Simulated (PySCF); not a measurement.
H2Cl2GaN, singlet, at a GFN2-xTB geometry (such geometries of metal compounds can be far from the true shape).

Here is a job for PySCF.
```python
from pyscf import gto, scf, dft, solvent

mol = gto.M(
    atom='''
Ga    0.18388388   -0.07783432    0.10298981
Cl   -1.46050093   -1.33441155   -0.09779751
Cl    0.22390943    1.83572057   -0.70941950
N     1.58807464   -0.62117238    1.15393308
H     2.48671077   -0.15761541    1.08675103
H     1.71842206   -1.60356753    1.36572240
''',
    basis='6-31g',
    verbose=4,
)

mf = dft.RKS(mol)
mf.xc = 'm062x'
mf = mf.PCM()
mf.with_solvent.method = 'IEF-PCM'
mf.with_solvent.eps = 78.3553
mf.kernel()
```

Question: What HOMO energy does M062X/6-31G, IEF-PCM(water) run with PySCF give?

Answer: -8.90 eV

Question: Estimate the total energy that M062X/6-31G, IEF-PCM(water) returns for this input.

Answer: -78936.7989 eV

Question: Predict the Mulliken (on the basis functions themselves) charges in atom order from M062X/6-31G, IEF-PCM(water).

Answer: Ga1 0.86, Cl2 -0.30, Cl3 -0.30, N4 -0.99, H5 0.37, H6 0.37

Question: What is the computed number of basis functions (M062X/6-31G, IEF-PCM(water))?

Answer: 66

Question: What HOMO-LUMO gap does M062X/6-31G, IEF-PCM(water) give?

Answer: 8.69 eV

Question: Roughly what does it cost on one core?

Answer: about 30 core-seconds (a rough figure).
